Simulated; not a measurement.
A geometry optimisation was started from the structure below. [NH3(CH3)]+, start shape: seesaw, trans C/H.

```xyz
8

N     -0.0615    -0.1065    -0.7223
C     -0.0615    -0.1065     0.6953
H     -1.0890    -0.1065     1.0591
H      0.4523    -0.9963     1.0591
H      0.4523     0.7833     1.0591
H     -0.0615    -0.1065    -1.7059
H      0.9221    -0.1065    -0.7223
H     -0.5533     0.7454    -0.7223
```
Charge +1, spin multiplicity 1.

What does the optimisation end at, by PBE-D3(BJ)/def2-TZVP, restricted?

After 9 energy evaluations the energy has fallen by 337.5 kJ/mol and the intended bonds are there, in a shape that is tetrahedral. The end point (C3v): minimum.

Final geometry:
```xyz
8

N      0.0793     0.1374    -0.7260
C     -0.0819    -0.1419     0.7497
H     -1.1515    -0.1952     0.9758
H      0.4067    -1.0949     0.9757
H      0.3887     0.6733     1.3083
H     -0.3494    -0.6051    -1.2995
H      1.0740     0.1975    -0.9921
H     -0.3660     1.0288    -0.9921
```

Bonds are judged by distance (1.2 times the sum of covalent radii, 1.32 for bridging hydrogen, 1.5 where pieces are held stiffly; atoms across a flat four-ring of two O, N, S or halogen bridges, and doubly bridged s-block atoms, are not joined).
